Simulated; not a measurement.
Reactions of Br2F2Sn, SMILES `[F][Sn]([F])([Br])[Br]`.

Program: an electronic-structure code. Geometries: PBE0-D4/def2-TZVP. ΔE: electronic, gas phase. CBS: MP2 limit from def2 TZ/QZ plus the TZ coupled-cluster correction, frozen cores. This one scheme is used for every species, atoms too. Functionals use def2-TZVPP. Open shells (•) are unrestricted, without spin–orbit coupling. Spin–orbit coupling would lower the free atoms: a little for F; clearly for Br; strongly for Sn. def2 core potentials past Kr. Bonds to Br, Sn are less sure, by a few kJ/mol each and by 10 to 20 or more in all where they break to atoms, as the def2 sets lack core-valence functions. Scalar relativity is left out up to krypton.

```csv
reaction,ωB97M-V (kJ/mol),B97M-V (kJ/mol),CCSD(T)/CBS(def2) (kJ/mol)
`[F][Sn]([F])([Br])[Br]` + CH₄ → `[CH3][Sn]([F])([F])[Br]` + HBr,87,96,87
`[F][Sn]([F])([Br])[Br]` → `FBr` + `[F][Sn][Br]`,326,333,345
`[F][Sn]([F])([Br])[Br]` → `[Br][Sn][Br]` + F₂,584,589,603
`[F][Sn]([F])([Br])[Br]` → 2 Br• + 2 F• + Sn•,1425,1466,1487
`[F][Sn]([F])([Br])[Br]` + HCl → `[F][Sn]([F])([Cl])[Br]` + HBr,15,11,18
`[F][Sn]([F])([Br])[Br]` → Br• + `[F][Sn]([F])[Br]`•,305,309,335
`[F][Sn]([F])([Br])[Br]` + H₂ → `[F][SnH]([Br])[Br]` + H–F,21,28,21
`[F][Sn]([F])([Br])[Br]` + H–F → `[F][Sn]([F])([F])[Br]` + HBr,53,42,60
`[F][Sn]([F])([Br])[Br]` → Br₂ + `[F][Sn][F]`,215,227,229
```

Largest T1 diagnostic: 0.017, for `[F][Sn][F]`.

Wall times of runs on species here (2 to 8 atoms): PBE0-D4/def2-TZVPP single point (17 runs), 0.05 to 4.5 s each; PBE0-D4/def2-TZVP vibrational analysis (17 runs), 0.15 s to 2.6 min each. They ran on 2 to 4 threads of various AMD EPYC and Arm Neoverse processors (where recorded). Some hosts were shared, so the times are rough. The program was a development build.
